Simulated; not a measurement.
All-electron atom: the actinium ion Ac3+ in [Rn]. All-electron calculation, scalar-relativistic Kohn-Sham, PBE, spin-unpolarised, spherical densities, point nucleus. Program: a radial shooting solver on a logarithmic mesh with Libxc functionals.

Unscreened Slater integrals over Kohn-Sham orbitals (cm^-1).

integral    value
F0(6p,6p)  102710
F2(6p,6p)   56519
F0(6p,6s)  111460
G1(6p,6s)   70315
F0(6p,5d)  124770
F2(6p,5d)   42161
G1(6p,5d)   13230
G3(6p,5d)   12425
F0(6p,5p)  127690
F2(6p,5p)   35659
G0(6p,5p)  6162.0
G2(6p,5p)  8488.9
F0(6s,6s)  124220
F0(6s,5d)  145960
G2(6s,5d)   26435
F0(6s,5p)  150520
G1(6s,5p)   13045
F0(5d,5d)  205620
F2(5d,5d)  109070
F4(5d,5d)   74077
F0(5d,5p)  222280
F2(5d,5p)  115820
G1(5d,5p)  143850
G3(5d,5p)   90573
F0(5p,5p)  244890
F2(5p,5p)  132370

Time and hardware: the run behind this took 0.19 s on one thread (processor not recorded).
